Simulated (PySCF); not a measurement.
Po: excitation energy

Po [Xe] 4f14 5d10 6s2 6p4 (3P) → Po [Xe] 4f14 5d10 6s1 6p4 6d1 (high-spin determinant), as a difference of total energies. Computed with PySCF 2.14 in x2c-TZVPPall with one added diffuse shell each of s, p, d, f type (12s8p7d4f, 99 functions), with the spin-free X2C one-electron Hamiltonian (Gaussian nucleus). Correlated levels: valence: [Xe] 4f14 5d10 frozen; valence and next inner shell: [Kr] 4d10 4f14 frozen. The calculations carry no spin-orbit coupling.

```csv
method,excitation energy (cm⁻¹)
UHF,137420
LDA,148070
PBE,144440
PBE0,144610
r2SCAN,144890
PW91,144970
BLYP,146300
B97-3,145440
MP2 (valence),139050
SCS-MP2 (valence),139920
MP2 (valence and next inner shell),144800
SCS-MP2 (valence and next inner shell),144350
```

Spin-orbit coupling is strong in these open shells (close to jj coupling). The scalar numbers leave it out and a first-order estimate fails, so it can dominate the gap to the real levels.

The upper state lies above the first ionisation limit, where it may autoionise and the basis confines it.

The promoted electron is Rydberg-like, and one or two diffuse shells describe it only roughly, which tends to raise the upper state.

One determinant can mix LS terms or lose the atom's symmetry, so its energy needn't be that of a pure term.
